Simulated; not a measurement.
Ni, configuration [Ar] 3d7 4s2 4p1 (not the ground configuration).

Calculated with a radial shooting solver on a logarithmic mesh with Libxc functionals: scalar-relativistic Kohn-Sham, r2SCAN, spin-polarised, spherical densities, finite nucleus; open shells are filled with parallel spins first; meta-GGA in the generalised Kohn-Sham scheme; Fermi nuclear charge, rms radius 3.7757 fm.

Energy parts (hartree):
part                       energy
total                 -1520.48502
kinetic                1541.67335
electron-nucleus      -3641.87575
Hartree                 642.93396
exchange-correlation    -63.21658

Orbitals (lengths in bohr, moments of r in powers of bohr):
| orbital | occ. | eigenvalue (hartree) | <r^2> | <1/r> | <r> |
|---|---|---|---|---|---|
| 1s up | 1 | -303.0709 | 0.003938 | 28.09 | 0.05410 |
| 1s down | 1 | -303.0701 | 0.003938 | 28.09 | 0.05410 |
| 2s up | 1 | -36.82295 | 0.07068 | 6.083 | 0.2447 |
| 2s down | 1 | -36.73716 | 0.07046 | 6.092 | 0.2443 |
| 2p up | 3 | -31.65778 | 0.05697 | 5.954 | 0.2154 |
| 2p down | 3 | -31.59205 | 0.05675 | 5.962 | 0.2150 |
| 3s up | 1 | -4.59998 | 0.6205 | 1.934 | 0.7336 |
| 3s down | 1 | -4.42712 | 0.6260 | 1.922 | 0.7368 |
| 3p up | 3 | -3.07914 | 0.6945 | 1.789 | 0.7683 |
| 3p down | 3 | -2.90753 | 0.7044 | 1.776 | 0.7734 |
| 3d up | 5 | -0.67071 | 1.085 | 1.443 | 0.9149 |
| 3d down | 2 | -0.50759 | 1.198 | 1.406 | 0.9532 |
| 4s up | 1 | -0.32730 | 7.566 | 0.5114 | 2.556 |
| 4s down | 1 | -0.27407 | 7.848 | 0.4978 | 2.605 |
| 4p up | 1 | -0.11185 | 13.78 | 0.3792 | 3.414 |
| 4p down | 0 | -0.06019 | 12.72 | 0.3853 | 3.307 |

The highest occupied level is 4p up at -3.044 eV. Summed over all electrons, <r^2> = 42.95 bohr^2, which gives a Langevin (diamagnetic) susceptibility term of -34 x 10^-6 cm^3/mol. The spin density at the nucleus is 0.087 e/bohr^3 (1s -0.022, 2s -2.574, 3s 1.882, 4s 0.801). Spin moment in Bohr magnetons: 4.

Cost: the calculation behind this took 0.27 s of wall time on one thread (processor not recorded).
